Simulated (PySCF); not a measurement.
Members of one series of related molecules.

All values: PBE0/pcSseg-1 (PySCF) at GFN2-xTB geometries, gas phase, one conformer each.

Problem. Rank by the lowest Hirshfeld charge on any atom, highest value first.
A. `C=[P@@]1(C)C=Cc2ccccc21`
B. `Cp1ccc2ccccc21`
C. `C[P@]1(=S)C=CC2=CC=CC=C21`
D. `C[P@@]1(=O)C=Cc2ccccc21`

Solution. B (-0.159 e), A (-0.320 e), C (-0.333 e), D (-0.406 e).

Problem. Rank by the highest Hirshfeld charge on any atom, lowest value first.
A. `c1cc2[P@@](C=Cc2cc1)(C)=C`
B. `C[P@]1(=S)C=CC2=CC=CC=C21`
C. `Cp1ccc2ccccc21`
D. `C[P@@]1(=O)C=Cc2ccccc21`

Solution. C (+0.157 e), B (+0.337 e), A (+0.359 e), D (+0.425 e).

Problem. Rank by HOMO energy, highest first.
A. `c12ccccc1C=C[P@]2(C)=C`
B. `C[P@@]1(=O)C=Cc2ccccc21`
C. `C[P@]1(=S)C=CC2=CC=CC=C21`

Solution. A (-5.33 eV), C (-6.40 eV), B (-6.99 eV).

All values together:

```tsv
SMILES	change	formula	μ (D)	HOMO (eV)	LUMO (eV)	lowest IAO charge (e)	highest IAO charge (e)	lowest Hirshfeld charge (e)	highest Hirshfeld charge (e)
Cp1ccc2ccccc21	parent	C9H9P	1.22	-6.49	-1.20	-0.593 (C)	+0.533 (P)	-0.159 (C)	+0.157 (P)
C[P@@]1(=O)C=Cc2ccccc21	phosphine turned into its oxide	C9H9OP	4.47	-6.99	-1.85	-0.903 (O)	+1.526 (P)	-0.406 (O)	+0.425 (P)
C=[P@@]1(C)C=Cc2ccccc21	phosphine turned into its methylene ylide	C10H11P	2.96	-5.33	-1.69	-0.897 (C)	+1.182 (P)	-0.320 (C)	+0.359 (P)
C[P@]1(=S)C=Cc2ccccc21	phosphine turned into its sulfide	C9H9PS	4.86	-6.40	-1.93	-0.648 (C)	+1.094 (P)	-0.333 (S)	+0.337 (P)
```

Problem. Give the shifts from the parent, `Cp1ccc2ccccc21`.

Solution. 
| SMILES | change in μ (D) | change in HOMO (eV) | change in LUMO (eV) |
| --- | --- | --- | --- |
| C[P@@]1(=O)C=Cc2ccccc21 | +3.25 | -0.50 | -0.65 |
| C=[P@@]1(C)C=Cc2ccccc21 | +1.74 | +1.16 | -0.49 |
| C[P@]1(=S)C=Cc2ccccc21 | +3.64 | +0.09 | -0.73 |

Cost: 4 timed runs behind this (PBE0/pcSseg-1 NMR shielding; inputs of 19 to 22 atoms) needed 42 s to 2.5 min of wall time each, on one thread of Arm Neoverse V1 (where recorded). Some hosts were shared with other jobs, which can slow a run.
